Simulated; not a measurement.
C9H24Si9, a nanocrystal cut from wurtzite SiC (hydrogen-capped) was relaxed with PBE-D4 (def2-SVP) in these states: charge +1 doublet, neutral singlet. The geometries follow in no particular order.

Single mean-field runs in def2-SVP are fitted with def2-universal-jkfit.

A:

Cartesian coordinates in Å:
```
Si -1.3700 3.2779 1.1330
C -1.7358 2.0557 2.5479
C -0.4705 2.3341 -0.2481
Si 1.1643 1.6130 0.4003
Si -1.0989 0.3203 2.1286
C 0.7725 0.3818 1.8132
C 2.0739 0.6797 -0.9834
Si 3.7138 -0.0261 -0.3358
Si 1.4537 -1.3396 1.3908
C 3.3213 -1.2341 1.0842
Si -1.5637 0.9245 -0.9048
C -1.9143 -0.2958 0.5282
C -0.6723 -0.0132 -2.2974
Si 0.9635 -0.7189 -1.6346
Si -1.3029 -2.0347 0.0724
C 0.5739 -1.9144 -0.1907
Si -1.7723 -1.4116 -2.9618
C -2.1405 -2.6105 -1.5277
H -0.5049 4.4116 1.6234
H -2.6514 3.8661 0.5980
H -1.2565 2.4029 3.4880
H -2.8288 2.0078 2.7402
H -0.2454 3.0313 -1.0864
H 2.0393 2.7254 0.9259
H -1.4003 -0.6321 3.2609
H 1.2709 0.7352 2.7434
H 2.2797 1.3888 -1.8167
H 4.5947 1.0961 0.1529
H 4.4390 -0.7374 -1.4504
H 1.1654 -2.2998 2.5199
H 3.8267 -0.9060 2.0174
H 3.7098 -2.2468 0.8445
H -2.8660 1.4871 -1.4211
H -3.0136 -0.3452 0.6941
H -0.4451 0.7014 -3.1203
H 1.6782 -1.4681 -2.7333
H -1.6059 -2.9990 1.1941
H 0.9546 -2.9268 -0.4529
H -3.0528 -0.8362 -3.5126
H -1.0632 -2.1296 -4.0825
H -3.2363 -2.6830 -1.3603
H -1.7834 -3.6317 -1.7802
```

B:

```tsv
atom	x (Å)	y (Å)	z (Å)
Si1	1.9805	-1.0743	-3.0131
C2	0.6929	-2.4403	-2.7171
C3	1.7757	0.2330	-1.6235
Si4	0.0169	0.9923	-1.7891
Si5	-0.4092	-2.0726	-1.2261
C6	-1.2703	-0.3751	-1.5145
C7	-0.1747	2.3039	-0.4299
Si8	-1.9385	3.0987	-0.5858
Si9	-2.3982	0.0173	-0.0430
C10	-3.2142	1.7244	-0.3620
Si11	1.9383	-0.5023	0.1190
C12	0.6256	-1.8610	0.3536
C13	1.7225	0.8162	1.4637
Si14	-0.0402	1.5755	1.3225
Si15	-0.4580	-1.4963	1.8643
C16	-1.3199	0.1895	1.5133
Si17	1.8719	0.1109	3.2463
C18	0.5989	-1.2852	3.4238
H19	1.7804	-0.4068	-4.3439
H20	3.3810	-1.6201	-2.9189
H21	0.0567	-2.5773	-3.6171
H22	1.1998	-3.4134	-2.5357
H23	2.5252	1.0439	-1.7622
H24	-0.1256	1.6102	-3.1531
H25	-1.4502	-3.1387	-1.0272
H26	-1.8884	-0.4978	-2.4325
H27	0.6028	3.0886	-0.5607
H28	-2.0262	3.7083	-1.9567
H29	-2.0606	4.1418	0.4880
H30	-3.4441	-1.0442	0.1404
H31	-3.8465	1.6050	-1.2678
H32	-3.8834	1.9255	0.5014
H33	3.3269	-1.0853	0.2511
H34	1.1317	-2.8378	0.5372
H35	2.4681	1.6296	1.3195
H36	-0.2201	2.6375	2.3704
H37	-1.4954	-2.5688	2.0437
H38	-1.9720	0.3981	2.3909
H39	3.2760	-0.4134	3.3974
H40	1.6217	1.2164	4.2314
H41	1.1110	-2.2548	3.6105
H42	-0.0693	-1.1013	4.2915
```

Question: Judge from the bond lengths which geometry belongs to which state (an estimate).

Answer: A is the neutral singlet (C7–Si8 1.899 Å, Si15–C16 1.899 Å, Si5–C6 1.899 Å); B is the charge +1 doublet (C7–Si8 1.941 Å, Si15–C16 1.926 Å, Si5–C6 1.925 Å).

Run times: of two timed runs behind this (PBE-D4/def2-SVP relaxation; inputs of 42 atoms), the shorter needed 17 s of wall time and the longer 63 s, on one NVIDIA H100 GPU, with 2 threads of AMD EPYC 7R13. Launch command: `dft run in.yaml --threads 2 --pin off --events-out ev --progress --plain --max-ram 32768MiB --backend cuda --devices 0, --max-vram 18GiB`. The hosts and some GPUs were shared, and the program was a development build.
